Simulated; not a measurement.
Species: the radium ion Ra+. Configuration: [Rn] 6d1 (not the ground configuration).

Method: non-relativistic Kohn-Sham, LDA (Slater exchange, Perdew-Wang correlation), spin-unpolarised, spherical densities, point nucleus; relativity is left out, which matters for an element this heavy; computed with a radial shooting solver on a logarithmic mesh with Libxc functionals.

Energy parts (eV):
total: -628269.27
kinetic: 628084.81
electron-nucleus: -1491433.20
Hartree: 245843.83
exchange-correlation: -10764.71

Orbitals (lengths in bohr, moments of r in powers of bohr; <r^-3> diverges for s and p1/2; r(max) is where P^2 peaks):
| orbital | occ. | eigenvalue (eV) | r(max) | <r^2> | <r^-3> | <r^4> |
|---|---|---|---|---|---|---|
| 1s | 2 | -91508.16 | 0.01142 | 0.0003951 | - | 3.929e-07 |
| 2s | 2 | -15707.11 | 0.06186 | 0.006089 | - | 0.00006198 |
| 2p | 6 | -15174.10 | 0.04788 | 0.004475 | 24460 | 0.00003850 |
| 3s | 2 | -3884.622 | 0.1678 | 0.03699 | - | 0.002027 |
| 3p | 6 | -3625.864 | 0.1573 | 0.03382 | 5476 | 0.001766 |
| 3d | 10 | -3141.041 | 0.1228 | 0.02571 | 990.8 | 0.001140 |
| 4s | 2 | -942.8896 | 0.3683 | 0.1697 | - | 0.04099 |
| 4p | 6 | -825.7602 | 0.3655 | 0.1713 | 1375 | 0.04269 |
| 4d | 10 | -607.7121 | 0.3539 | 0.1727 | 226.2 | 0.04595 |
| 4f | 14 | -307.6508 | 0.3039 | 0.1702 | 55.91 | 0.05243 |
| 5s | 2 | -197.6606 | 0.7720 | 0.7520 | - | 0.7965 |
| 5p | 6 | -154.3406 | 0.8008 | 0.8348 | 305.5 | 1.002 |
| 5d | 10 | -80.1197 | 0.8784 | 1.104 | 39.82 | 1.866 |
| 6s | 2 | -32.0528 | 1.702 | 3.960 | - | 22.78 |
| 6p | 6 | -20.7862 | 1.895 | 5.225 | 44.91 | 41.21 |
| 6d | 1 | -6.2668 | 2.713 | 13.39 | 2.690 | 309.7 |

The highest occupied level is 6d at -6.267 eV. The density falls to 0.001 e/bohr^3 at r = 4.48 bohr. Summed over all electrons, <r^2> = 76.26 bohr^2, which gives a Langevin (diamagnetic) susceptibility term of -60.4 x 10^-6 cm^3/mol. Virial ratio -V/T = 2.00029.

Cost: the run behind this took 0.17 s of wall time on one thread (processor not recorded).
